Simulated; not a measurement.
Consider the substitution at a C–C bond: `CCO[Si](O)(O)O` + `O[SiH](O)N[SiH2]F` → `CN([SiH2]F)[SiH](O)O` + `CO[Si](O)(O)O`.

Gas-phase electronic energies from the program, PBE0-D4/def2-TZVP geometries. CCSD(T)/CBS adds triple-zeta CCSD(T) − MP2 to the extrapolated MP2 energy (def2 sets, frozen cores). DFT in def2-TZVPP. B3LYP here is the variant with VWN-RPA as its local correlation; programs differ in this. Each species was taken in one conformer, which may not be the lowest.

`CCO[Si](O)(O)O`:

```xyz
15

C    -0.744    1.920    0.806
C    -1.240    0.578    0.323
O    -0.427    0.086   -0.732
Si    0.733   -1.035   -0.550
O     1.610   -0.607    0.758
O     0.205   -2.552   -0.255
O     1.555   -1.086   -1.958
H     0.262    1.828    1.218
H    -0.721    2.637   -0.017
H    -1.404    2.310    1.585
H    -1.268   -0.138    1.152
H    -2.258    0.662   -0.070
H     2.129   -1.299    1.169
H    -0.100   -3.053   -1.013
H     1.670   -0.252   -2.415
```

`O[SiH](O)N[SiH2]F`:

Z-matrix (Å, degrees):
```
Si
O 1 1.636
N 1 1.728 2 106.0
O 1 1.636 2 116.1 3 -121.8
H 1 1.471 2 106.1 3 122.6
H 2 0.960 1 119.1 3 47.6
Si 3 1.707 1 125.7 2 13.2
H 3 1.010 1 117.3 2 -161.5
H 4 0.958 1 118.5 2 66.7
F 7 1.610 3 109.7 1 -63.0
H 7 1.477 3 112.5 1 53.4
H 7 1.481 3 109.0 1 179.1
```

`CN([SiH2]F)[SiH](O)O`:

Cartesian coordinates in Å:
```
C -1.009 -0.157 -1.515
N -0.308 -0.138 -0.230
Si -0.959 -0.911 1.146
F 0.010 -2.104 1.630
Si 1.242 0.623 -0.172
O 1.902 0.231 1.277
O 1.203 2.250 -0.279
H -0.322 -0.402 -2.331
H -1.800 -0.909 -1.514
H -1.465 0.811 -1.741
H -2.261 -1.509 0.770
H -1.067 -0.022 2.324
H 2.025 0.194 -1.349
H 1.957 -0.697 1.517
H 0.850 2.740 0.466
```

`CO[Si](O)(O)O`:

Z-matrix (Å, degrees):
```
C
O 1 1.410
H 1 1.095 2 111.5
H 1 1.095 2 111.5 3 -121.2
H 1 1.091 2 108.1 3 119.4
Si 2 1.626 1 123.6 3 60.3
O 6 1.632 2 113.0 1 -57.9
O 6 1.632 2 102.4 1 179.8
O 6 1.632 2 113.1 1 57.5
H 7 0.958 6 116.3 2 -59.2
H 8 0.958 6 116.2 2 179.7
H 9 0.958 6 116.3 2 60.0
```

| level | ΔE (kJ/mol) | difference from CCSD(T)/CBS |
| --- | --- | --- |
| PBE-D4 | 62.2 | -4.6 |
| r2SCAN-D4 | 66.5 | -0.3 |
| PBE0-D4 | 64.5 | -2.3 |
| B3LYP-D4 | 63.2 | -3.6 |
| ωB97X-V | 64.6 | -2.2 |
| ωB97M-V | 65.8 | -1.0 |
| B2PLYP | 66.8 | 0.0 |
| PBE | 64.4 | -2.4 |
| r2SCAN | 67.0 | 0.2 |
| PBE0 | 66.4 | -0.4 |
| B3LYP | 66.8 | 0.0 |
| HF/def2-TZVPP | 71.0 | 4.2 |
| MP2/def2-TZVPP | 66.6 | -0.2 |
| SCS-MP2/def2-TZVPP | 65.1 | -1.7 |
| CCSD/def2-TZVPP | 67.0 | 0.2 |
| CCSD(T)/def2-TZVPP | 65.8 | -1.0 |
| HF/def2-QZVPP | 70.7 | 3.9 |
| MP2/def2-QZVPP | 67.0 | 0.2 |
| SCS-MP2/def2-QZVPP | 65.8 | -1.0 |
| HF/CBS(def2) | 70.6 | 3.8 |
| MP2/CBS(def2) | 67.6 | 0.8 |
| CCSD/CBS(def2) | 68.0 | 1.2 |
| CCSD(T)/CBS | 66.8 | 0 |

Largest T1 diagnostic among the species: 0.012.

The D4 term adds −3.6 kJ/mol with B3LYP and −1.9 kJ/mol with PBE0; it sums over pairs of atoms, weighted by their polarisabilities, and B3LYP, whose exchange is more repulsive, gets the larger term. In def2-TZVPP, CCSD(T) changes the Hartree–Fock value by −5.3 kJ/mol (the triples alone add −1.2 kJ/mol) and MP2 changes it by −4.5 kJ/mol.

CCSD(T)/CBS has its own doubt, a few kJ/mol and more with outer-core shells, so smaller differences from it don't rank the levels.

Wall times of runs on species here (12 to 15 atoms): PBE-D4/def2-TZVPP single point (4 runs), 2.7 to 14 s each on 2 to 4 threads, plus one NVIDIA H100 GPU for 3 of the runs; B3LYP-D4/def2-TZVPP single point (4 runs), 3.5 to 13 s each on 2 to 4 threads, plus one NVIDIA H100 GPU for 3 of the runs; B97M-V/def2-TZVPP single point, 11 s on 4 threads; wB97M-V/def2-TZVPP single point (4 runs), 4.5 to 18 s each on 2 to 4 threads, plus one NVIDIA H100 GPU for 3 of the runs; CCSD(T)/def2-TZVPP single point (4 runs), 8.1 s to 6 min each on 2 to 4 threads, plus one NVIDIA H100 GPU for 3 of the runs; PBE0-D4/def2-TZVP vibrational analysis, 3.2 min on 4 threads. They ran on AMD EPYC 7R13 or Arm Neoverse V2. The hosts and some GPUs were shared, and the program was a development build.
